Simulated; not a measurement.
Results of a calculation; reference values are marked as such.
Task: The tennessine ion Ts3+ is in [Rn] 5f14 6d10 7s2 7p(1/2: 2, 3/2: 0). Level of theory: Dirac Kohn-Sham, PBE, spin-unpolarised, spherical densities, finite nucleus; Fermi nuclear charge, rms radius of each element as measured or else 0.836 A^(1/3) + 0.57 fm (a radial shooting solver on a logarithmic mesh with Libxc functionals). Sub-shells are occupied by j as written (lower j first in brackets). One electron is removed from 6d5/2, 6d3/2, 7s1/2, 7p1/2 in turn, with full relaxation. Which removal costs least, and what does each cost?

Result: 7p1/2 42.006 eV; 7s1/2 54.752 eV; 6d5/2 60.639 eV; 6d3/2 67.234 eV. The 7p1/2 electron leaves first.

Run times: 5 timed runs behind this took 0.27 to 0.29 s of wall time each (median 0.29 s), on one thread (processor not recorded).
